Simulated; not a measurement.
# Two structures, one formula

The two ends of one reaction step of C₂H₉NSi, singlet (PBE0-D4/def2-TZVP).

A:

```tsv
atom	x (Å)	y (Å)	z (Å)
Si1	0.1902	-0.8616	-0.6716
N2	1.5759	0.4236	0.0770
H3	2.0668	0.8821	-0.6834
C4	-0.5669	-1.1279	1.0754
C5	-0.9188	0.6010	-1.2434
H6	1.1586	1.1387	0.6712
H7	2.2611	-0.0891	0.6223
H8	-0.7922	-0.1992	1.6181
H9	-1.5151	-1.6642	0.9577
H10	0.0626	-1.7593	1.7107
H11	-1.1095	1.3556	-0.4674
H12	-0.5197	1.1051	-2.1295
H13	-1.8933	0.1953	-1.5371
```

B:

| atom | x (Å) | y (Å) | z (Å) |
| --- | --- | --- | --- |
| Si1 | 0.3440 | -0.1909 | -0.2443 |
| N2 | 1.4133 | 0.9201 | 0.5352 |
| H3 | 1.0272 | -1.1077 | -1.2147 |
| C4 | -0.4387 | -1.2524 | 1.0763 |
| C5 | -0.9144 | 0.8022 | -1.2000 |
| H6 | 1.8264 | 1.6646 | -0.0044 |
| H7 | 2.0794 | 0.5713 | 1.2067 |
| H8 | -1.0067 | -0.6408 | 1.7816 |
| H9 | -1.1168 | -1.9854 | 0.6315 |
| H10 | 0.3179 | -1.8054 | 1.6396 |
| H11 | -1.4888 | 1.4488 | -0.5321 |
| H12 | -0.4325 | 1.4334 | -1.9516 |
| H13 | -1.6105 | 0.1422 | -1.7240 |

Computed with an electronic-structure code (basis: def2-TZVPP); correlated methods freeze the cores. B3LYP uses VWN-RPA correlation.

**Question.** Which structure is lower at CCSD(T), and by how much? (To be estimated.)

**Answer.** By the calculation: B, by 185.0 kJ/mol (electronic energy, against the other). By their contacts, A is C₂H₉NSi ([CH3][Si]([CH3])[NH3]) and B is C₂H₉NSi (C[SiH](C)N).

All methods give the same order:

```
      method  E(B) − E(A) (kJ/mol)
       SPW92                -170.3
      PBE-D4                -169.5
     BLYP-D4                -172.8
   r2SCAN-D4                -192.6
      B97M-V                -187.4
     PBE0-D4                -182.4
    B3LYP-D4                -184.6
  r2SCAN0-D4                -196.8
    BHLYP-D4                -198.3
CAM-B3LYP-D4                -194.4
     wB97X-V                -195.2
     wB97M-V                -183.4
      B2PLYP                -191.4
    PBE-QIDH                -194.6
  RPA on PBE                -179.2
          HF                -214.0
         MP2                -194.7
        CCSD                -189.4
     CCSD(T)                -185.0
```

The T1 diagnostic stays at or below 0.011.

Labels in which every atom is bracketed show which atoms are joined, not bond orders.

For scale, one of the runs: CCSD(T)/def2-TZVPP, 261 basis functions (an equivalent command: `dft run in.yaml --threads 4`). Time: 65 s of wall clock on 4 CPU threads; the host was shared. Peak host memory: 6.2 GiB.
